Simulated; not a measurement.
The numbers below are computed, except where a source is named.
Problem. Excited configurations of the francium ion Fr2+: one electron is placed in a higher orbital outside [Hg] 6p4. The ground configuration is [Hg] 6p5. Code: a radial shooting solver on a logarithmic mesh with Libxc functionals. Model: scalar-relativistic Kohn-Sham, r2SCAN, spin-polarised, spherical densities, finite nucleus; open shells are filled with parallel spins first (spin-orbit coupling, left out, can overturn this in heavy ions); meta-GGA in the generalised Kohn-Sham scheme; Fermi nuclear charge, rms radius 5.6951 fm. Excitation = E - E(ground); binding = E(ion) - E, where the ion is the core of charge +3; n* = 3/sqrt(2 binding) in atomic units, and the quantum defect is n - n*.

| outer orbital | excitation (eV) | binding (eV) | n* | quantum defect | eigenvalue (eV) | <r> (bohr) |
|---|---|---|---|---|---|---|
| 5f | 19.475 | 11.729 | 3.231 | 1.769 | -7.809 | 2.703 |
| 6d | 15.313 | 15.891 | 2.776 | 3.224 | -12.733 | 3.133 |
| 6f | 24.310 | 6.894 | 4.215 | 1.785 | -5.631 | 6.988 |
| 7s | 14.922 | 16.281 | 2.742 | 4.258 | -14.172 | 3.924 |
| 7p | 18.939 | 12.265 | 3.160 | 3.840 | -10.613 | 4.914 |
| 7f | 26.647 | 4.556 | 5.184 | 1.816 | -3.848 | 11.68 |

Estimate the row for 7d.

Solution. excitation (eV) 23.005; binding (eV) 8.198; n* 3.865; quantum defect 3.135; eigenvalue (eV) -6.913; <r> (bohr) 6.783. The Delta-SCF ionisation energy is 31.203 eV (NIST Atomic Spectra Database: 34 eV, semi-empirical). Self-interaction in the functional shifts the binding energies and quantum defects, so they are the method's values and not measured ones. Open shells are spherical and high-spin; term and fine-structure splittings are not resolved. Spin-orbit splitting is averaged out at the scalar-relativistic level.

Timing: 9 timed runs behind this needed 0.26 to 0.72 s of wall time each (median 0.3 s), on one thread (processor not recorded).
